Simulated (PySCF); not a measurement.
C2H8ClNSi, SMILES C[Si](C)(N)Cl. Atoms are numbered in the order given.

```xyz
13

C     -0.8646    -0.8578    -1.5677
Si    -0.3494     0.0199     0.0000
C     -0.8646    -0.8578     1.5677
N     -1.0212     1.6110     0.0000
Cl     1.7681     0.0360     0.0000
H     -1.9616    -0.9481    -1.6185
H     -0.5201    -0.3082    -2.4584
H     -0.4255    -1.8666    -1.6088
H     -0.5201    -0.3082     2.4584
H     -1.9616    -0.9481     1.6185
H     -0.4255    -1.8666     1.6088
H     -0.9141     2.1861     0.8317
H     -0.9141     2.1861    -0.8317
```
Charge 0, spin multiplicity 1.

Coordinates come from a B3LYP-D3(BJ)/def2-SVP optimisation. One conformer was computed; it need not be the lowest.

Two levels are set side by side: PBE/pcSseg-1 (PySCF) and KT2/pcSseg-1 (PySCF). GIAO shifts against HCl (³⁵Cl), NH3 (¹⁵N), TMS (²⁹Si), TMS (¹H), TMS (¹³C) at the same level; non-relativistic, no solvent, atoms listed together averaged. Without spin–orbit terms, shifts of atoms bonded to Cl or Br come out too high at both levels. Differences are taken from unrounded values.

```csv
quantity,KT2
"δ(¹³C) of C1, C3 (ppm)",5.0
δ(²⁹Si) of Si2 (ppm),24.0
δ(¹⁵N) of N4 (ppm),46.5
δ(³⁵Cl) of Cl5 (ppm),100.3
"δ(¹H) of H12, H13 (ppm)",1.17
```

Q: What does PBE give, and how far is it from KT2? (An estimate is asked for; the answer gives what the named calculation found.)

A: 
| quantity | PBE | PBE minus KT2 |
|---|---|---|
| δ(¹³C) of C1, C3 (ppm) | 5.0 | 0.0 |
| δ(²⁹Si) of Si2 (ppm) | 24.5 | 0.5 |
| δ(¹⁵N) of N4 (ppm) | 48.8 | 2.3 |
| δ(³⁵Cl) of Cl5 (ppm) | 97.8 | -2.5 |
| δ(¹H) of H12, H13 (ppm) | 1.10 | -0.07 |

Rough cost on one machine, each run with all the roots and properties that it gave: KT2 against PBE within a factor of 2.
